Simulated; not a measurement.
Results of a calculation; reference values are marked as such.
Effect of the nuclear size on the dubnium ion Db2+, [Rn] 5f14 6d2 7s1. Code: a radial shooting solver on a logarithmic mesh with Libxc functionals. Model: Dirac Kohn-Sham, PBE, spin-unpolarised, spherical densities, finite nucleus; open shells fill j = l - 1/2 first; Fermi nuclear charge, rms radius 5.96 fm. The rms radius is varied about that value; shifts are against it.

rms radius (fm)  total energy shift (eV)  density at nucleus (e/bohr^3)  1s1/2 shift (meV)  2s1/2 shift (meV)  6s1/2 shift (meV)  6p1/2 shift (meV)  7s1/2 shift (meV)  6d3/2 shift (meV)  7p1/2 (empty) shift (meV)
4.8752                              -449                      2.198e+07            -165000             -32400               -129              -9.75              -16.2               4.68                      0.061
5.5844                              -158                      1.976e+07             -58100             -11400              -45.4              -3.44              -5.67               1.64                      0.019
5.9599                                 0                      1.878e+07              0.000              0.000              0.000              0.000              0.000              0.000                      0.000
6.4188                               196                      1.772e+07              72200              14100               56.3               4.30               7.04              -2.04                     -0.021
6.8718                               392                      1.679e+07             145000              28200                113               8.63               14.1              -4.09                     -0.039

Slopes of the eigenvalues against <r^2> in GHz/fm^2, as finite differences over the two radii next to the reference (eigenvalue slopes, not the field-shift constants of lines): 1s1/2 3150000, 2s1/2 615000, 6s1/2 2460, 6p1/2 187, 7s1/2 307, 6d3/2 -89.0, 7p1/2 (empty) -0.979.

Time and hardware: 5 timed runs behind this took 0.21 s of wall time each, on one thread (processor not recorded).
